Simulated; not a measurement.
Reaction (ligand exchange at the Si–S bond): `O[SiH](S)CCl` + NH₃ → `N[SiH](O)CCl` + H₂S

Computed with an electronic-structure code on PBE0-D4/def2-TZVP structures; ΔE is electronic, products minus reactants. CCSD(T)/CBS is the MP2 limit (def2-TZVPP, def2-QZVPP) plus CCSD(T) − MP2 in def2-TZVPP, frozen cores. This one scheme is used for every species. DFT in def2-TZVPP. One conformer a species, not always the lowest.

`O[SiH](S)CCl`:

Cartesian coordinates in Å:
```
O 0.117 -0.723 1.667
Si -0.101 0.370 0.467
S 1.699 1.310 -0.183
C -0.811 -0.451 -1.067
Cl 0.288 -1.765 -1.583
H 0.721 -1.446 1.480
H -1.051 1.361 1.019
H 1.837 2.006 0.959
H -0.918 0.240 -1.903
H -1.781 -0.902 -0.857
```

NH₃:

```xyz
4

N     0.244    0.108    0.090
H     0.382   -0.563   -0.656
H    -0.253   -0.370    0.832
H    -0.374    0.826   -0.267
```

`N[SiH](O)CCl`:

Z-matrix (Å, degrees):
```
Si
O 1 1.646
C 1 1.882 2 108.6
N 1 1.705 2 117.8 3 120.0
H 1 1.480 2 103.9 3 -119.2
H 2 0.960 1 116.6 3 -55.4
Cl 3 1.798 1 108.0 2 63.7
H 3 1.090 1 112.4 2 -53.9
H 3 1.090 1 113.1 2 -177.9
H 4 1.008 1 120.0 2 -80.3
H 4 1.007 1 121.2 2 67.2
```

H₂S:

```xyz
3

S    -0.496    0.199    0.314
H    -0.256   -0.051   -0.981
H     0.751   -0.147    0.667
```

CCSD(T)/CBS gives -0.2 kcal/mol.

(1) Another level gave -0.7 kcal/mol. Which?
A. PBE/def2-TZVPP
B. r2SCAN-D4/def2-TZVPP
C. HF/def2-TZVPP
D. ωB97M-V/def2-TZVPP

Largest T1 diagnostic among the species: 0.011.

Results:

(1) D. ωB97M-V -0.7, r2SCAN-D4 0.4, HF/def2-TZVPP -3.1, PBE 1.4 kcal/mol.

The D4 term adds +0.8 kcal/mol with B3LYP and +0.4 kcal/mol with PBE0; it sums over pairs of atoms, weighted by their polarisabilities, and B3LYP, whose exchange is more repulsive, gets the larger term. In def2-TZVPP, CCSD(T) changes the Hartree–Fock value by +2.3 kcal/mol (the triples alone add +0.6 kcal/mol) and MP2 changes it by +3.2 kcal/mol.

B3LYP here is the variant with VWN-RPA as its local correlation; programs differ in this.

CCSD(T)/CBS has its own doubt, a few kJ/mol and more with outer-core shells, so smaller differences from it don't rank the levels.

Wall times of runs on species here (3 to 11 atoms): B97M-V/def2-TZVPP single point (3 runs), 0.55 to 6 s each on 2 to 4 threads; r2SCAN-D4/def2-TZVPP single point (4 runs), 0.45 to 6 s each on 2 to 4 threads; wB97M-V/def2-TZVPP single point (4 runs), 0.7 to 14 s each on 2 to 4 threads; CCSD(T)/def2-QZVPP single point (2 runs), 8 to 10 s each on 2 threads; PBE0-D4/def2-TZVP relaxation (4 runs), 0.6 to 48 s each on 2 to 4 threads; CCSD(T)/def2-TZVPP single point (4 runs), 0.3 s to 3.4 min each on 2 to 4 threads. They ran on various AMD EPYC and Arm Neoverse processors (where recorded). Some hosts were shared, so the times are rough. The program was a development build.
